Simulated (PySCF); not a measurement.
**AlAt: from constants to spectrum**

RHF-CCSD(T) constants of AlAt, ¹Σ⁺ (singlet), closed shell (Al def2-SVPD, At def2-SVPD with ECP60; scalar-relativistic core potentials (PySCF 2.14); masses 26.9815 and 209.9871 u):

```
ωe              : 284.8 cm⁻¹
ωexe            : 0.888 cm⁻¹
Be              : 0.099424 cm⁻¹
αe              : 0.000450 cm⁻¹
D (centrifugal) : 4.85e-08 cm⁻¹
De to Al + At   : 3.42 eV
```

Q: Estimate the standard entropy (1 bar) and heat capacity of the ideal gas at 1000 K, rigid rotor with B0 and harmonic oscillator at the fundamental.

A: Translation (Sackur–Tetrode, M = 236.97 u): 202.2 J/(mol K). Rotation: q = kT/(σB0) = 7010 with σ = 1, 81.9. Vibration: x = hcν0/kT = 0.407, 15.84. S° = 300.0 J/(mol K); Cp = 7R/2 + 8.20 = 37.3 J/(mol K).

Correlated steps freeze 9 core orbitals. Correlated levels converge slowly with the basis: in double zeta they bind strong bonds too weakly, by up to about 1 eV, and carry superposition errors of some tenths. These are scalar-relativistic numbers at best; spin–orbit coupling would shift them, the dissociation energy most. Where the molecule has an RHF reference, its open-shell atoms are computed with UHF.
